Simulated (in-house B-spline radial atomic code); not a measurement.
The outermost shell (largest non-relativistic mean radius) with and without relativity; Dirac values are averaged over j. Computed with an all-electron radial atomic-structure program (B-spline basis): non-relativistic Hartree-Fock and Dirac-Hartree-Fock, averages of the configuration (point nuclei without relativity, finite nuclei with it).

| ion | configuration | outermost shell | radius non-relativistic (bohr) | radius Dirac (bohr) | radius change (%) | level non-relativistic (eV) | level Dirac (eV) | spin-orbit splitting (eV) |
| --- | --- | --- | --- | --- | --- | --- | --- | --- |
| Mg5+ | [He] 2s2 2p3 | 2s | 0.62852 | 0.62704 | -0.23578 | -212.355 | -212.85 | - |
| Ca5+ | [Ne] 3s2 3p3 | 3p | 1.1277 | 1.1261 | -0.14047 | -105.192 | -105.26 | 0.49868 |
| Sr5+ | [Ar] 3d10 4s2 4p3 | 4p | 1.4176 | 1.4092 | -0.59153 | -86.645 | -86.993 | 1.4952 |
| Ba5+ | [Kr] 4d10 5s2 5p3 | 5p | 1.7648 | 1.742 | -1.2924 | -71.340 | -72.024 | 2.6739 |
| Ra5+ | [Xe] 4f14 5d10 6s2 6p3 | 6p | 1.9627 | 1.8904 | -3.6809 | -64.888 | -66.927 | 7.3803 |

Run times: 10 timed runs behind this took 0.02 to 1.8 s of wall time each (median 0.38 s), on one thread (processor not recorded).
